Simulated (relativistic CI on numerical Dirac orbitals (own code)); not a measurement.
**Calculated levels, Sg LX**

Method of calculation: Dirac-Coulomb-Breit CI, orbitals from a KLI potential per configuration, model QED, unscaled Slater integrals (own radial code, finite nucleus).

Configurations in the expansion (outside the closed core [Ar] 3d10): 4s²4p⁶4d¹⁰4f, 4s²4p⁶4d⁹4f², 4s²4p⁵4d¹⁰4f², 4s²4p⁶4d¹⁰5s, 4s²4p⁴4d¹⁰4f³, 4s²4p⁶4d¹⁰5p, 4s4p⁶4d¹⁰4f², 4s²4p⁶4d⁹4f5s, 4s²4p⁶4d⁸4f²5s, 4s²4p⁶4d¹⁰5d, 4s²4p⁶4d⁹5s², 4s²4p⁶4d⁹4f5p, 4s²4p⁶4d¹⁰5f, 4p⁶4d¹⁰4f³, 4s²4p⁶4d⁹5s5p, 4s²4p⁶4d¹⁰5g. Levels of other configurations are missing.

The lowest level is 4s²4p⁶4d¹⁰4f ²F°5/2, with 100 % of that term; Hund's rules for 4s²4p⁶4d¹⁰4f give ²F° with J = 5/2, in agreement.

```
No.  Configuration  Term     J   E (eV)    %  Next component (%)  Landé g  Lifetime (s)
  1   4s²4p⁶4d¹⁰4f   ²F°   5/2    0.000  100                        0.847              
  2   4s²4p⁶4d¹⁰4f   ²F°   7/2   34.552  100                        1.134      4.04e-06
  3   4s²4p⁶4d⁹4f²    ⁴F   5/2  354.549   35               32 ⁴G    0.891      6.84e-10
  4   4s²4p⁶4d⁹4f²    ⁴F   3/2  354.952   84               12 ²D    0.468      1.45e-10
  5   4s²4p⁶4d⁹4f²    ⁴G   7/2  358.893   34               23 ²F    0.972      1.75e-10
  6   4s²4p⁶4d⁹4f²    ²K  13/2  360.893   45               31 ⁴K    0.972              
  7   4s²4p⁶4d⁹4f²    ⁴H   9/2  363.454   31               24 ²G    0.971      1.46e-08
  8   4s²4p⁶4d⁹4f²    ²D   5/2  365.267   25               23 ⁴F    1.010      4.75e-10
  9   4s²4p⁶4d⁹4f²    ⁴I  11/2  365.596   31               29 ²I    0.965              
 10   4s²4p⁶4d⁹4f²    ⁴D   3/2  369.850   33               18 ²P    1.103      4.08e-09
 11   4s²4p⁶4d⁹4f²    ⁴G   7/2  370.025   30               24 ²F    1.008      1.06e-08
 12   4s²4p⁶4d⁹4f²    ⁴P   1/2  373.005   54               20 ⁴D    1.784              
 13   4s²4p⁶4d⁹4f²    ²H   9/2  373.956   30               26 ²G    0.998      2.04e-08
 14   4s²4p⁶4d⁹4f²    ⁴F   7/2  387.419   41               24 ⁴D    1.170      2.40e-08
 15   4s²4p⁶4d⁹4f²    ²D   5/2  387.717   31               21 ⁴D    1.188      4.42e-10
 16   4s²4p⁶4d⁹4f²    ⁴K  15/2  391.383   70               25 ²K    1.080      3.13e-06
 17   4s²4p⁶4d⁹4f²    ⁴F   9/2  391.546   41               39 ⁴G    1.196      8.94e-11
 18   4s²4p⁶4d⁹4f²    ⁴F   5/2  392.286   46               35 ²F    0.964      5.36e-11
 19   4s²4p⁶4d⁹4f²    ⁴H  11/2  394.299   51               30 ⁴G    1.146      4.29e-06
 20   4s²4p⁶4d⁹4f²    ²G   7/2  395.011   38               32 ⁴D    1.096      1.25e-10
 21   4s²4p⁶4d⁹4f²    ⁴H  13/2  395.869   37               34 ²I    1.119      6.85e-06
 22   4s²4p⁶4d⁹4f²    ²H   9/2  398.109   46               31 ²G    0.997      6.25e-09
 23   4s²4p⁶4d⁹4f²    ²L  17/2  398.570   72               28 ⁴K    1.082      7.58e-04
 24   4s²4p⁶4d⁹4f²    ⁴D   5/2  398.679   33               31 ²F    1.144      4.90e-10
 25   4s²4p⁶4d⁹4f²    ⁴I  13/2  399.260   41               27 ²K    1.055      2.74e-06
 26   4s²4p⁶4d⁹4f²    ²H  11/2  399.984   35               27 ²I    1.055      4.14e-06
 27   4s²4p⁶4d⁹4f²    ²D   3/2  400.087   56               17 ²P    0.930      1.86e-10
 28   4s²4p⁶4d⁹4f²    ⁴G   9/2  400.126   52               21 ²H    1.107      8.85e-08
 29   4s²4p⁶4d⁹4f²    ²G   7/2  400.397   27               25 ²F    1.090      1.88e-10
 30   4s²4p⁶4d⁹4f²    ⁴D   1/2  401.822   45               42 ²P    0.603      1.20e-06
```

Energies count from the lowest computed level; ° marks odd parity; lifetimes are radiative, by E1, M1, E2, M2 decay to levels of this space only; some are left blank where a channel outside the calculation adds to the decay or the decay crosses a small, uncertain gap.

The mean weight of the leading LS term, summed over parents, in these 30 levels is 46 %, and that of the leading jj configuration (from the same eigenvectors) 98 %, so jj coupling describes them better and the LS labels are nominal.

At this charge energies of transitions that change n are usually good to better than 1 %, and those within a shell (Δn = 0) to a few per cent.

LS names give the leading component of a level, which can be under half, so a name can repeat, a term be missing and a line seem to break the LS rules.

Run time: the calculation behind this took 1.5 s (wall time) on one thread (processor not recorded).
